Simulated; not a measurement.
C3H5FZn (`F[C@H]1C[C@@H]1[ZnH]`), relaxed with RKS PBE0-D4/def2-TZVP from a GFN2-xTB geometry. The force threshold is 0.005 eV/Å; the program also tests the step.

The species carries charge 0 and has multiplicity 1.

Start:

```xyz
10

F    -1.328    1.413   -1.189
C    -0.266    0.843   -0.537
C    -0.465    0.452    0.884
C    -0.357   -0.612   -0.194
Zn    1.354   -1.625   -0.291
H     0.654    1.318   -0.869
H     0.353    0.616    1.575
H    -1.440    0.635    1.311
H    -1.330   -1.013   -0.454
H     2.826   -2.028   -0.236
```

```
        step  energy (eV)  largest force (eV/Å)  largest move (Å)
           1  -54316.7642                 0.876             0.000
           2  -54316.8313                 0.342             0.115
           3  -54316.8641                 0.359             0.195
4 (rejected)  -54316.8566                 0.294             0.106
           5  -54316.8739                 0.106             0.053
           6  -54316.8746                 0.051             0.026
           7  -54316.8748                 0.009             0.005
           8  -54316.8748                 0.003             0.002
```

End:

```xyz
10

F    -1.404    1.322   -1.202
C    -0.296    0.906   -0.514
C    -0.488    0.518    0.897
C    -0.202   -0.542   -0.169
Zn    1.426   -1.573   -0.274
H     0.574    1.476   -0.824
H     0.272    0.778    1.625
H    -1.504    0.577    1.269
H    -1.106   -1.073   -0.458
H     2.729   -2.390   -0.349
```

Run time 27 s (4 threads of an Intel Xeon on a shared host); peak host memory 0.61 GiB.
